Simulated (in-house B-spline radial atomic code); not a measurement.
Inner levels of rutherfordium as electrons are removed. A shift is the extra binding of the orbital against the neutral atom ([Rn] 5f14 6d3/2(2) 7s2). The density at the nucleus is averaged over the nuclear charge. Computed with a radial B-spline atomic code at the basis-set limit: Dirac-Hartree-Fock, jj configuration that fills j = l - 1/2 first, finite nuclei.

For ions that NIST doesn't list, the configuration is carried over from the isoelectronic series.

A number in brackets counts the electrons of a j subshell.

```tsv
ion	configuration	shift of 1s1/2 (eV)	radius of 1s1/2 (bohr)	Σ<r²> (bohr²)	change of density at nucleus (bohr⁻³)
Rf89+	[Ne] 3s2 3p1/2(2) 3p3/2(1)	9172.08	0.011239	0.094642	-102583
Rf90+	[Ne] 3s2 3p1/2(2)	9469.2	0.011238	0.076527	-93804.4
Rf91+	[Ne] 3s2 3p1/2(1)	9842.71	0.011236	0.063042	-136934
Rf92+	[Ne] 3s2	10219.3	0.011233	0.049762	-180981
Rf93+	[Ne] 3s1	10548.6	0.011232	0.034729	-481740
Rf94+	[He] 2s2 2p6	10880	0.011231	0.019872	-786720
Rf95+	[He] 2s2 2p1/2(2) 2p3/2(3)	11557	0.011227	0.016973	-766727
Rf96+	[He] 2s2 2p1/2(2) 2p3/2(2)	12239.1	0.011223	0.014128	-746530
Rf97+	[He] 2s2 2p1/2(2) 2p3/2(1)	12926.2	0.011219	0.011334	-726128
Rf98+	[He] 2s2 2p1/2(2)	?	?	?	?
Rf99+	[He] 2s2 2p1/2(1)	14589.8	0.011204	0.0068954	-853791
Rf100+	[He] 2s2	15571.4	0.011192	0.0052415	-1.00707e+06
Rf101+	[He] 2s1	?	?	?	?
Rf102+	1s2	?	?	?	?
Rf103+	1s1	19480.3	0.011127	0.0001773	-8.8892e+06
```

Problem. Fill in the row of Rf98+.

Solution. shift of 1s1/2 (eV): 13618.3; radius of 1s1/2 (bohr): 0.011215; Σ<r²> (bohr²): 0.0085911; change of density at nucleus (bohr⁻³): -705520.

Problem. Fill in the row of Rf101+.

Solution. shift of 1s1/2 (eV): 16340.5; radius of 1s1/2 (bohr): 0.011192; Σ<r²> (bohr²): 0.0027828; change of density at nucleus (bohr⁻³): -2.14936e+06.

Problem. Fill in the row of Rf102+.

Solution. shift of 1s1/2 (eV): 17114.3; radius of 1s1/2 (bohr): 0.011186; Σ<r²> (bohr²): 0.00035839; change of density at nucleus (bohr⁻³): -3.30916e+06.

Run times: 16 timed runs behind this took 0.08 to 1.7 s of wall time each (median 0.18 s), on one thread (processor not recorded).
